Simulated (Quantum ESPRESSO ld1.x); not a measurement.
Values are calculated unless marked as measured or tabulated.
Task: All-electron atom: the protactinium ion Pa53+ in [Kr] 4d2. Level of theory: scalar-relativistic Kohn-Sham, LDA (Slater exchange, VWN5 correlation), spin-polarised, spherical densities, point nucleus; open shells are filled with parallel spins first (ld1.x of Quantum ESPRESSO 7.5). Some entries of the table are withheld. Estimate them.

| orbital | occ. | eigenvalue (Ry) | <r> (bohr) | r(max) (bohr) |
|---|---|---|---|---|
| 1s up | 1 | -8511.98 | 0.01387 | 0.0083 |
| 1s down | 1 | -8511.97 | 0.01387 | 0.0083 |
| 2s up | 1 | -1754.47 | 0.05820 | 0.049 |
| 2s down | 1 | -1754.25 | 0.05820 | 0.049 |
| 2p up | 3 | -1497.44 | 0.05409 | 0.042 |
| 2p down | 3 | -1497.24 | 0.05408 | 0.042 |
| 3s up | 1 | -589.697 | 0.1486 | 0.138 |
| 3s down | 1 | -589.539 | 0.1485 | 0.138 |
| 3p up | 3 | -517.635 | 0.1519 | 0.140 |
| 3p down | 3 | -517.465 | 0.1518 | 0.140 |
| 3d up | 5 | -456.258 | 0.1375 | 0.115 |
| 3d down | 5 | -456.047 | 0.1375 | 0.115 |
| 4s up | 1 | -275.571 | 0.2982 | 0.294 |
| 4s down | 1 | -275.015 | 0.2983 | 0.294 |
| 4p up | 3 | -249.044 | 0.3118 | 0.309 |
| 4p down | 3 | -248.497 | 0.3119 | 0.309 |
| 4d up | 2 | -224.698 | (1) | (2) |
| 4d down | 0 | -224.149 | (3) | (4) |
| 5s up | 0 | -158.632 | 0.5074 | 0.524 |
| 5s down | 0 | -158.350 | 0.5080 | 0.524 |
| 5p up | 0 | -146.440 | 0.5313 | 0.549 |
| 5p down | 0 | -146.183 | 0.5320 | 0.549 |

Result: 
(1) 4d up <r> (bohr): 0.3089
(2) 4d up r(max) (bohr): 0.301
(3) 4d down <r> (bohr): 0.3090
(4) 4d down r(max) (bohr): 0.301

Run time: the run behind this took 0.79 s of wall time on one thread (processor not recorded).
